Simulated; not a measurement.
**Energy profile**

The step: CH₃BClFO ([CH3][O][B]([F])[Cl]) → CH₂BClO ([Cl][B]1[CH2][O]1) + HF; bonds formed: B1–C4, F2–H5; bonds broken: B1–F2, C4–H5 (atoms numbered as in the saddle structure below).

```xyz
8
angstrom
B -0.0034 -0.7817 -0.0135
F 0.0317 -0.4352 -1.6723
O -1.1017 -0.3318 0.6235
C -0.1108 0.7450 0.4643
H 0.3262 0.3681 -1.0046
Cl 0.9984 -2.1788 0.2623
H -0.5473 1.6075 -0.0427
H 0.4069 1.0069 1.3829
```

Electronic energies by CCSD(T) at an estimated basis limit (MP2 extrapolated from triple and quadruple zeta, plus CCSD(T) − MP2 in triple zeta), on PBE0-D4/def2-TZVP structures; CH3BClFO, singlet; no counterpoise correction. Basis: def2-TZVPP and def2-QZVPP; cores frozen in the correlated methods. Extrapolation: Hartree–Fock as exp(−7.88 √X), correlation as X^−2.97.

Task: Give the profile in kcal/mol, counted from the start structure. (An estimate is asked for; the value comes from the calculation.)

Result: The calculation gives:
```
                                                                                                    point  kcal/mol
                                                                                          start structure      0.00
                                                                                                   saddle     93.16
                                                                                            end structure     70.81
separated: CH2BClO (linked as [Cl][B]1[CH2][O]1; B1, O3, C4, Cl6, H7, H8; singlet) + HF (F2, H5; singlet)     73.23
```

No T1 diagnostic of these runs exceeds 0.015.

For scale, one of the runs: CCSD(T)/def2-TZVPP, 208 basis functions (an equivalent command: `dft run in.yaml --threads 4`). The run took 55 s on 4 CPU threads (shared host), with 3 GiB of host memory at its peak.
